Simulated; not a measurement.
Reactions of `CC(F)C(F)(F)CF`.

Computed with an electronic-structure code on PBE0-D4/def2-TZVP structures; ΔE is electronic, products minus reactants. CCSD(T)/CBS is the MP2 limit (def2-TZVPP, def2-QZVPP) plus CCSD(T) − MP2 in def2-TZVPP, frozen cores. This one scheme is used for every species. For Br outer-core shells are correlated without core-valence functions, which leaves a few kJ/mol of doubt a bond. Scalar relativity is left out up to krypton. Each species was taken in one conformer, which may not be the lowest.

```
                                            reaction  HF/CBS(def2) (kJ/mol)
      `CC(F)C(F)(F)CF` + HCl → `FCCl` + `CC(F)C(F)F`                     33
      `CC(F)C(F)(F)CF` + HBr → `CC(F)Br` + `FCC(F)F`                     31
           `CC(F)C(F)(F)CF` + H₂ → `FCC(F)F` + `CCF`                    -61
           `CC(F)C(F)(F)CF` → `CC(F)(F)CF` + `[CH]F`                    326
         `CC(F)C(F)(F)CF` → `C[C@H](F)[C@H](F)C(F)F`                     11
                   `CC(F)C(F)(F)CF` → `FCC(CF)C(F)F`                     18
          `CC(F)C(F)(F)CF` → `FC[C@@H](F)[C@H](F)CF`                     49
              `CC(F)C(F)(F)CF` → `F[C]F` + `CC(F)CF`                    224
`CC(F)C(F)(F)CF` + H₂ → `CC(F)C(F)F` + fluoromethane                    -60
                 `CC(F)C(F)(F)CF` → `CC(F)(F)CC(F)F`                    -46
```

Task: Give the CCSD(T)/CBS values in the same order. (An estimate is asked.)

Result: Computed: 41, 35, -29, 374, 11, 18, 53, 261, -35, -47 kJ/mol.

Largest T1 diagnostic: 0.018, for `[CH]F`.

Wall-clock times of runs on species here (2 to 14 atoms): PBE0-D4/def2-TZVPP single point (18 runs), 0.05 to 15 s each on 2 to 4 threads, plus one NVIDIA H100 GPU for 5 of the runs; PBE0-D4/def2-TZVP vibrational analysis (16 runs), 0.15 s to 3.4 min each on 2 to 4 threads, plus one NVIDIA H100 GPU for 3 of the runs. They ran on various AMD EPYC and Arm Neoverse processors (where recorded). Some hosts and some GPUs were shared with other jobs. The program was a development build.
